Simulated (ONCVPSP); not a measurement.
**An all-electron radial function and its pseudo partner (U)**

Columns: radius, all-electron u(r) and pseudo u(r) of the 6p shell (level -23.62 eV) of uranium in the configuration [Xe] 4f14 5d10 5f3 6s2 6p6 6d1 7s1.75 7p0.25; PBEsol, scalar-relativistic, ONCV scheme, ONCVPSP 4.0.1.

| r (bohr) | all-electron | pseudo |
| --- | --- | --- |
| 0.198 | 0.1486 | 0.0346 |
| 0.395 | -0.0192 | 0.1311 |
| 0.593 | -0.4664 | 0.2726 |
| 0.790 | -0.2248 | 0.4326 |
| 0.988 | 0.2391 | 0.5861 |
| 1.185 | 0.6074 | 0.7088 |
| 1.383 | 0.8127 | 0.7871 |
| 1.580 | 0.8797 | 0.8151 |
| 1.778 | 0.8561 | 0.7968 |
| 1.975 | 0.7820 | 0.7422 |
| 2.173 | 0.6852 | 0.6637 |
| 2.370 | 0.5842 | 0.5747 |
| 2.568 | 0.4879 | 0.4847 |
| 2.765 | 0.4021 | 0.4013 |
| 2.963 | 0.3275 | 0.3274 |
| 3.160 | 0.2650 | 0.2649 |
| 3.358 | 0.2128 | 0.2128 |
| 3.555 | 0.1703 | 0.1703 |
| 3.753 | 0.1356 | 0.1356 |
| 3.950 | 0.1077 | 0.1077 |
| 4.148 | 0.0852 | 0.0852 |
| 4.345 | 0.0673 | 0.0673 |
| 4.542 | 0.0531 | 0.0531 |
| 4.740 | 0.0417 | 0.0417 |
| 4.938 | 0.0327 | 0.0327 |
| 5.135 | 0.0257 | 0.0257 |

Problem. How many radial nodes do the two functions have?

Solution. The all-electron 6p function has n − l − 1 = 4 (the table is too coarse to show those close to the nucleus); the pseudo-wave has 0, since the states of the same l below it are removed with the core.

Problem. At about which radius was the pseudo-wave matched?

Solution. 3.20 bohr. The columns agree to 0.0005 from 2.96 bohr on; several derivatives are matched, so the curves merge somewhat inside the radius.

Problem. Where does each function peak?

Solution. Outermost all-electron maximum near 1.58 bohr, pseudo maximum near 1.58 bohr (to the table’s step).

Problem. Is the pseudo-wave norm-conserving?

Solution. Yes: the ONCV scheme keeps the norm inside the radius equal to the all-electron one, which fixes the energy derivative of the logarithmic derivative at the level.

Timing: the ONCVPSP run behind this needed 10 s of wall time on one thread (processor not recorded).
